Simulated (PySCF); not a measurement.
Record of a relaxation.

C2H12AlNSSi.
Bonds: C1–S2, S2–C3, S2–Al4, Al4–N5, N5–Si6. Hydrogens: H7, H8, H9 on C1; H10, H11, H12 on C3; H13, H14 on Al4; H15 on N5; H16, H17, H18 on Si6.

Method: PBE0-D3(BJ)/def2-SVP geometry optimisation, gas phase (PySCF); density fitting, grid level 1; the optimiser is geomeTRIC in internal coordinates, started from a GFN2-xTB structure with every atom displaced at random (about 0.01 Å). 9 of its 18 geometries are shown. The frame can shift and turn from step to step; on so coarse a grid that alone can change the energy by a few meV, and forces under 0.02 eV/Å are noise.

Step 0: E = -29045.6720 eV, largest atomic force 1.768 eV/Å
```
atom  x, y, z in Å  |  force x, y, z in eV/Å
C1     -0.775   -0.540   -1.577   -0.618   1.606  -0.405
S2     -0.632    1.020   -0.643   -0.200  -0.305   0.095
C3     -2.368    1.267   -0.138    1.143   0.062   0.763
Al4    -0.111   -0.102    1.487   -0.711   0.405  -0.394
N5      1.572   -0.590    1.162    0.919  -0.453   0.440
Si6     2.900   -0.381    0.068   -0.874  -0.046   0.970
H7      0.190   -0.733   -2.005    0.776  -0.214  -0.391
H8     -1.081   -1.318   -0.921   -0.340  -1.041   0.793
H9     -1.525   -0.362   -2.354    0.030  -0.175  -0.254
H10    -2.404    2.248    0.343   -0.052   0.182  -0.004
H11    -2.999    1.234   -0.995   -0.765  -0.005  -0.966
H12    -2.626    0.505    0.601   -0.236  -0.215   0.055
H13    -0.553    1.117    2.382    0.070   0.264   0.407
H14    -1.256   -1.218    1.353    0.015  -0.141   0.062
H15     1.877   -1.157    1.962    0.083  -0.029  -0.173
H16     4.026    0.306    0.736    0.425   0.182  -0.053
H17     3.345   -1.699   -0.397    0.391  -0.432  -0.362
H18     2.392    0.415   -1.050   -0.057   0.354  -0.585
```

Step 2: E = -29045.9524 eV, largest atomic force 0.206 eV/Å
```
atom  x, y, z in Å  |  force x, y, z in eV/Å
C1     -0.833   -0.562   -1.623   -0.013   0.099   0.052
S2     -0.624    0.933   -0.619   -0.087  -0.141   0.019
C3     -2.349    1.290   -0.194    0.059  -0.018   0.008
Al4    -0.088   -0.122    1.563   -0.057   0.160  -0.043
N5      1.636   -0.672    1.317    0.197  -0.059  -0.014
Si6     2.847   -0.352    0.131   -0.069  -0.015   0.070
H7      0.155   -0.814   -2.028    0.009  -0.021   0.019
H8     -1.210   -1.384   -0.998   -0.003  -0.008  -0.017
H9     -1.525   -0.347   -2.449    0.027   0.006  -0.022
H10    -2.360    2.273    0.295   -0.001  -0.004   0.004
H11    -2.947    1.324   -1.114   -0.004   0.039  -0.003
H12    -2.739    0.528    0.497   -0.021  -0.011  -0.036
H13    -0.400    1.135    2.509    0.005   0.000   0.000
H14    -1.249   -1.233    1.468    0.025  -0.025   0.013
H15     2.000   -1.253    2.073   -0.062  -0.028  -0.005
H16     4.034    0.407    0.648   -0.003   0.012  -0.019
H17     3.398   -1.603   -0.496    0.004   0.013  -0.017
H18     2.227    0.463   -0.964   -0.008   0.002  -0.007
```

Step 4: E = -29045.9703 eV, largest atomic force 0.064 eV/Å
```
atom  x, y, z in Å  |  force x, y, z in eV/Å
C1     -0.818   -0.571   -1.611    0.025  -0.046  -0.037
S2     -0.622    0.899   -0.585   -0.009   0.041   0.012
C3     -2.348    1.291   -0.223   -0.032  -0.006  -0.011
Al4    -0.076   -0.106    1.600    0.045  -0.005   0.008
N5      1.646   -0.688    1.339   -0.053   0.010   0.011
Si6     2.818   -0.350    0.126    0.021   0.049  -0.026
H7      0.188   -0.869   -1.936    0.004   0.001   0.014
H8     -1.274   -1.387   -1.033   -0.029   0.003   0.018
H9     -1.425   -0.322   -2.492    0.010   0.002   0.009
H10    -2.351    2.238    0.332    0.007  -0.022   0.036
H11    -2.892    1.423   -1.168   -0.003   0.015  -0.010
H12    -2.812    0.498    0.382    0.018   0.005  -0.004
H13    -0.349    1.165    2.538   -0.013   0.015  -0.035
H14    -1.224   -1.234    1.561   -0.003   0.006   0.009
H15     1.987   -1.298    2.081    0.017  -0.037  -0.032
H16     4.021    0.416    0.594   -0.006  -0.012   0.010
H17     3.352   -1.576   -0.562   -0.006  -0.011   0.022
H18     2.151    0.484   -0.929    0.007  -0.008   0.007
```

Step 6: E = -29045.9865 eV, largest atomic force 0.208 eV/Å
```
atom  x, y, z in Å  |  force x, y, z in eV/Å
C1     -0.824   -0.610   -1.591   -0.006  -0.062   0.019
S2     -0.648    0.876   -0.587    0.058   0.103  -0.112
C3     -2.372    1.278   -0.245   -0.035   0.000   0.002
Al4    -0.053   -0.042    1.598    0.100  -0.145   0.103
N5      1.639   -0.707    1.310   -0.184   0.097  -0.003
Si6     2.832   -0.328    0.132    0.083   0.020  -0.014
H7      0.190   -0.984   -1.782   -0.002   0.003   0.002
H8     -1.400   -1.371   -1.043    0.021   0.018  -0.015
H9     -1.305   -0.355   -2.544   -0.015  -0.004  -0.007
H10    -2.364    2.119    0.461    0.002   0.007   0.003
H11    -2.873    1.582   -1.174    0.014  -0.016   0.024
H12    -2.881    0.420    0.216   -0.012  -0.012   0.009
H13    -0.269    1.290    2.460   -0.007   0.034  -0.019
H14    -1.214   -1.156    1.666   -0.003   0.016   0.028
H15     1.923   -1.422    1.977    0.000  -0.047  -0.034
H16     4.076    0.327    0.658    0.007  -0.005   0.014
H17     3.294   -1.529   -0.646    0.007  -0.005  -0.003
H18     2.221    0.624   -0.854   -0.027  -0.001   0.001
```

Step 8: E = -29046.0131 eV, largest atomic force 0.115 eV/Å
```
atom  x, y, z in Å  |  force x, y, z in eV/Å
C1     -0.862   -0.699   -1.552   -0.032   0.041   0.039
S2     -0.700    0.855   -0.647    0.014  -0.016  -0.088
C3     -2.417    1.256   -0.256    0.044  -0.003   0.048
Al4    -0.003    0.066    1.565   -0.016  -0.027   0.111
N5      1.593   -0.743    1.186   -0.006  -0.021  -0.029
Si6     2.898   -0.271    0.164    0.006   0.008   0.035
H7      0.139   -1.150   -1.574    0.005   0.004  -0.005
H8     -1.550   -1.369   -1.015    0.034  -0.018  -0.017
H9     -1.209   -0.509   -2.576   -0.024  -0.005  -0.012
H10    -2.385    1.939    0.605   -0.011   0.055  -0.043
H11    -2.903    1.748   -1.109   -0.007  -0.033  -0.001
H12    -2.954    0.345    0.042   -0.029  -0.011  -0.007
H13    -0.084    1.499    2.278    0.033   0.002  -0.006
H14    -1.204   -0.970    1.840    0.011   0.000   0.013
H15     1.728   -1.650    1.629   -0.047  -0.009  -0.021
H16     4.181    0.060    0.869    0.008   0.009   0.003
H17     3.241   -1.339   -0.838    0.015   0.011  -0.018
H18     2.465    0.944   -0.599    0.002   0.013  -0.003
```

Step 11: E = -29046.0536 eV, largest atomic force 0.215 eV/Å
```
atom  x, y, z in Å  |  force x, y, z in eV/Å
C1     -0.970   -0.777   -1.516    0.004   0.075  -0.030
S2     -0.746    0.834   -0.730   -0.056  -0.088   0.150
C3     -2.438    1.277   -0.272    0.028  -0.015  -0.072
Al4     0.038    0.075    1.512   -0.045   0.163  -0.022
N5      1.571   -0.787    1.040    0.114  -0.171  -0.062
Si6     2.994   -0.221    0.239   -0.043   0.052   0.068
H7      0.033   -1.222   -1.571   -0.005  -0.011  -0.016
H8     -1.613   -1.414   -0.893    0.001  -0.015   0.022
H9     -1.389   -0.660   -2.524    0.004   0.001   0.005
H10    -2.361    2.046    0.510    0.000   0.017  -0.020
H11    -2.974    1.685   -1.139   -0.021  -0.003  -0.018
H12    -2.961    0.400    0.134    0.022   0.014   0.028
H13     0.091    1.523    2.194    0.014  -0.009  -0.014
H14    -1.198   -0.892    1.855    0.020  -0.036  -0.004
H15     1.606   -1.776    1.280   -0.044   0.016  -0.005
H16     4.226   -0.192    1.095    0.001   0.004  -0.009
H17     3.341   -1.059   -0.960   -0.006   0.005  -0.003
H18     2.724    1.173   -0.238    0.013   0.001   0.002
```

Step 13: E = -29046.0859 eV, largest atomic force 0.117 eV/Å
```
atom  x, y, z in Å  |  force x, y, z in eV/Å
C1     -1.105   -0.820   -1.475    0.020  -0.035  -0.054
S2     -0.809    0.814   -0.778    0.025  -0.009   0.114
C3     -2.478    1.308   -0.306   -0.033   0.011  -0.036
Al4     0.106    0.071    1.438    0.001  -0.008  -0.102
N5      1.578   -0.838    0.852   -0.042   0.018   0.022
Si6     3.103   -0.199    0.353    0.029   0.026   0.001
H7     -0.112   -1.258   -1.651   -0.001   0.004   0.008
H8     -1.652   -1.448   -0.758   -0.011   0.010   0.001
H9     -1.650   -0.739   -2.426   -0.002   0.006   0.007
H10    -2.383    2.239    0.269    0.001  -0.002   0.009
H11    -3.085    1.497   -1.203    0.006  -0.010   0.006
H12    -2.942    0.534    0.322    0.010   0.013   0.019
H13     0.289    1.495    2.134    0.002   0.006  -0.007
H14    -1.136   -0.876    1.815   -0.001  -0.001   0.016
H15     1.517   -1.853    0.878    0.005  -0.003   0.002
H16     4.245   -0.513    1.276   -0.005  -0.016  -0.007
H17     3.519   -0.691   -1.005    0.002  -0.005   0.002
H18     2.968    1.290    0.279   -0.006  -0.005   0.000
```

Step 15: E = -29046.0897 eV, largest atomic force 0.030 eV/Å
```
atom  x, y, z in Å  |  force x, y, z in eV/Å
C1     -1.114   -0.811   -1.487   -0.007   0.022   0.008
S2     -0.826    0.817   -0.765   -0.009  -0.004  -0.020
C3     -2.497    1.303   -0.290    0.013  -0.005   0.027
Al4     0.115    0.084    1.417   -0.005  -0.016   0.012
N5      1.577   -0.835    0.830    0.004   0.016  -0.011
Si6     3.120   -0.214    0.361   -0.006  -0.020   0.001
H7     -0.119   -1.245   -1.658    0.002  -0.001   0.004
H8     -1.669   -1.445   -0.781    0.001  -0.001  -0.004
H9     -1.653   -0.714   -2.439    0.003  -0.001  -0.005
H10    -2.405    2.246    0.266    0.000   0.004  -0.013
H11    -3.113    1.464   -1.184   -0.003  -0.002  -0.003
H12    -2.944    0.540    0.364   -0.001  -0.005  -0.004
H13     0.319    1.515    2.094   -0.003   0.003   0.000
H14    -1.121   -0.857    1.833    0.000   0.006   0.004
H15     1.503   -1.850    0.845    0.007  -0.004   0.004
H16     4.243   -0.580    1.289    0.002   0.001   0.003
H17     3.543   -0.686   -1.002   -0.002   0.004  -0.004
H18     3.014    1.278    0.320    0.004   0.002   0.001
```

Step 17: E = -29046.0906 eV, largest atomic force under 0.02 eV/Å
```
atom  x, y, z in Å  |  force x, y, z in eV/Å
C1     -1.117   -0.795   -1.496    0.002   0.004   0.002
S2     -0.837    0.830   -0.764   -0.008   0.008  -0.012
C3     -2.508    1.298   -0.275    0.000  -0.005   0.000
Al4     0.119    0.094    1.411    0.003   0.004   0.012
N5      1.574   -0.831    0.816    0.004  -0.003  -0.002
Si6     3.132   -0.233    0.363   -0.002  -0.003   0.000
H7     -0.119   -1.222   -1.667   -0.001  -0.004   0.001
H8     -1.670   -1.437   -0.795   -0.002  -0.001   0.000
H9     -1.654   -0.695   -2.449    0.004   0.000  -0.001
H10    -2.426    2.257    0.254   -0.001   0.001   0.002
H11    -3.139    1.427   -1.165   -0.001   0.001   0.000
H12    -2.934    0.543    0.401    0.000   0.002   0.001
H13     0.329    1.528    2.082    0.003  -0.004   0.000
H14    -1.117   -0.839    1.842   -0.001  -0.002  -0.005
H15     1.490   -1.845    0.826   -0.001   0.000   0.004
H16     4.241   -0.642    1.289    0.000   0.000  -0.001
H17     3.550   -0.688   -1.007   -0.001   0.001   0.000
H18     3.059    1.261    0.349    0.001   0.000   0.001
```

Problem. Summarise the path.

Solution. The energy falls by 40.39 kJ/mol from step 0 to step 17; nine tenths of that is first reached at step 11. It falls at every step. The largest force goes from 1.768 to under 0.02 eV/Å. Among the bonds Al4–N5 changes most, from 1.782 to 1.824 Å; the atoms move by 0.784 Å rms after alignment.

Problem. Follow the three bonds and two angles with the largest change from start to end.

Solution. 
```json
{"step": "0", "E above end (kJ/mol)": "40.39", "largest force (eV/Å)": "1.768", "Al4–N5 (Å)": "1.782", "C1–H8 (Å)": "1.062", "Si6–H17 (Å)": "1.468", "Al4–N5–Si6 (°)": "143.7", "C3–S2–Al4 (°)": "91.3"}
{"step": "1", "E above end (kJ/mol)": "15.61", "largest force (eV/Å)": "0.270", "Al4–N5 (Å)": "1.825", "C1–H8 (Å)": "1.102", "Si6–H17 (Å)": "1.500", "Al4–N5–Si6 (°)": "135.1", "C3–S2–Al4 (°)": "93.7"}
{"step": "2", "E above end (kJ/mol)": "13.34", "largest force (eV/Å)": "0.206", "Al4–N5 (Å)": "1.826", "C1–H8 (Å)": "1.099", "Si6–H17 (Å)": "1.503", "Al4–N5–Si6 (°)": "134.4", "C3–S2–Al4 (°)": "94.8"}
{"step": "3", "E above end (kJ/mol)": "12.13", "largest force (eV/Å)": "0.078", "Al4–N5 (Å)": "1.832", "C1–H8 (Å)": "1.098", "Si6–H17 (Å)": "1.504", "Al4–N5–Si6 (°)": "133.1", "C3–S2–Al4 (°)": "96.2"}
{"step": "4", "E above end (kJ/mol)": "11.62", "largest force (eV/Å)": "0.064", "Al4–N5 (Å)": "1.836", "C1–H8 (Å)": "1.099", "Si6–H17 (Å)": "1.503", "Al4–N5–Si6 (°)": "132.6", "C3–S2–Al4 (°)": "97.0"}
{"step": "5", "E above end (kJ/mol)": "10.87", "largest force (eV/Å)": "0.180", "Al4–N5 (Å)": "1.840", "C1–H8 (Å)": "1.100", "Si6–H17 (Å)": "1.503", "Al4–N5–Si6 (°)": "132.0", "C3–S2–Al4 (°)": "98.0"}
{"step": "6", "E above end (kJ/mol)": "10.04", "largest force (eV/Å)": "0.208", "Al4–N5 (Å)": "1.841", "C1–H8 (Å)": "1.100", "Si6–H17 (Å)": "1.503", "Al4–N5–Si6 (°)": "131.7", "C3–S2–Al4 (°)": "98.4"}
{"step": "7", "E above end (kJ/mol)": "8.89", "largest force (eV/Å)": "0.183", "Al4–N5 (Å)": "1.837", "C1–H8 (Å)": "1.100", "Si6–H17 (Å)": "1.503", "Al4–N5–Si6 (°)": "131.6", "C3–S2–Al4 (°)": "98.6"}
{"step": "8", "E above end (kJ/mol)": "7.48", "largest force (eV/Å)": "0.115", "Al4–N5 (Å)": "1.829", "C1–H8 (Å)": "1.099", "Si6–H17 (Å)": "1.504", "Al4–N5–Si6 (°)": "131.5", "C3–S2–Al4 (°)": "98.4"}
{"step": "9", "E above end (kJ/mol)": "6.63", "largest force (eV/Å)": "0.339", "Al4–N5 (Å)": "1.813", "C1–H8 (Å)": "1.098", "Si6–H17 (Å)": "1.504", "Al4–N5–Si6 (°)": "131.3", "C3–S2–Al4 (°)": "98.1"}
{"step": "10", "E above end (kJ/mol)": "4.74", "largest force (eV/Å)": "0.270", "Al4–N5 (Å)": "1.818", "C1–H8 (Å)": "1.098", "Si6–H17 (Å)": "1.504", "Al4–N5–Si6 (°)": "131.7", "C3–S2–Al4 (°)": "97.7"}
{"step": "11", "E above end (kJ/mol)": "3.57", "largest force (eV/Å)": "0.215", "Al4–N5 (Å)": "1.821", "C1–H8 (Å)": "1.099", "Si6–H17 (Å)": "1.504", "Al4–N5–Si6 (°)": "131.2", "C3–S2–Al4 (°)": "98.1"}
{"step": "12", "E above end (kJ/mol)": "0.76", "largest force (eV/Å)": "0.185", "Al4–N5 (Å)": "1.826", "C1–H8 (Å)": "1.100", "Si6–H17 (Å)": "1.503", "Al4–N5–Si6 (°)": "128.2", "C3–S2–Al4 (°)": "100.6"}
{"step": "13", "E above end (kJ/mol)": "0.46", "largest force (eV/Å)": "0.117", "Al4–N5 (Å)": "1.826", "C1–H8 (Å)": "1.100", "Si6–H17 (Å)": "1.503", "Al4–N5–Si6 (°)": "128.3", "C3–S2–Al4 (°)": "100.8"}
{"step": "14", "E above end (kJ/mol)": "0.16", "largest force (eV/Å)": "0.028", "Al4–N5 (Å)": "1.824", "C1–H8 (Å)": "1.100", "Si6–H17 (Å)": "1.503", "Al4–N5–Si6 (°)": "128.3", "C3–S2–Al4 (°)": "101.4"}
{"step": "15", "E above end (kJ/mol)": "0.09", "largest force (eV/Å)": "0.030", "Al4–N5 (Å)": "1.824", "C1–H8 (Å)": "1.100", "Si6–H17 (Å)": "1.503", "Al4–N5–Si6 (°)": "128.5", "C3–S2–Al4 (°)": "101.5"}
{"step": "16", "E above end (kJ/mol)": "0.02", "largest force (eV/Å)": "0.024", "Al4–N5 (Å)": "1.824", "C1–H8 (Å)": "1.100", "Si6–H17 (Å)": "1.503", "Al4–N5–Si6 (°)": "128.8", "C3–S2–Al4 (°)": "101.4"}
{"step": "17", "E above end (kJ/mol)": "0.00", "largest force (eV/Å)": "under 0.02", "Al4–N5 (Å)": "1.824", "C1–H8 (Å)": "1.100", "Si6–H17 (Å)": "1.504", "Al4–N5–Si6 (°)": "129.0", "C3–S2–Al4 (°)": "101.3"}
```

The cost below is that of the whole optimisation. Time: 3.6 min of wall time; peak memory 0.64 GiB. Hardware: an Arm Neoverse V1 with one thread, shared host.
